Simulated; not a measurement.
Rn4+, 82 electrons, occupied as [Hg] 6p2.

All-electron calculation, non-relativistic Kohn-Sham, PBE, spin-unpolarised, spherical densities, point nucleus; relativity is left out, which matters for an element this heavy. Program: a radial shooting solver on a logarithmic mesh with Libxc functionals.

Energy parts (hartree):
part                       energy
total                 -21866.8916
kinetic                21862.2024
electron-nucleus      -51840.5719
Hartree                 8501.2951
exchange-correlation    -389.8173

Orbitals (lengths in bohr, moments of r in powers of bohr; <r^-3> diverges for s and p1/2; r(90%) holds 90 % of the orbital's charge):
orbital  occ.  eigenvalue (hartree)  <r^-3>  r(90%)      <r>
1s          2             -3208.407       -  0.0313  0.01759
2s          2             -548.4329       -   0.113  0.07383
2p          6             -529.2378   22770   0.100  0.06231
3s          2             -135.0088       -   0.269   0.1849
3p          6             -125.7718    5069   0.261   0.1757
3d         10             -108.5252   914.2   0.235   0.1527
4s          2             -32.85369       -   0.570   0.4002
4p          6             -28.71186    1256   0.579   0.4013
4d         10             -21.03174   204.7   0.594   0.4017
4f         14             -10.51653   49.50   0.623   0.3992
5s          2              -7.45368       -    1.21   0.8587
5p          6              -5.96743   263.4    1.30   0.9072
5d         10              -3.45617   33.01    1.54    1.053
6s          2              -2.01355       -    2.72    1.931
6p          2              -1.61277   43.69    3.05    2.149

The highest occupied level is 6p at -43.886 eV. For comparison, the ionisation energy in NIST's Atomic Spectra Database is 53 eV (theoretical). In exact Kohn-Sham theory the highest level is minus the ionisation energy, but local and semilocal functionals leave it too shallow, through self-interaction and a potential that decays too fast; potentials with the right tail come closer. Virial ratio -V/T = 2.00021.

Beside tabulated values, note that spin-unpolarised runs miss the spin-polarisation part of the exchange energy of open shells.

The calculation behind this took 0.12 s of wall time on one thread (processor not recorded).
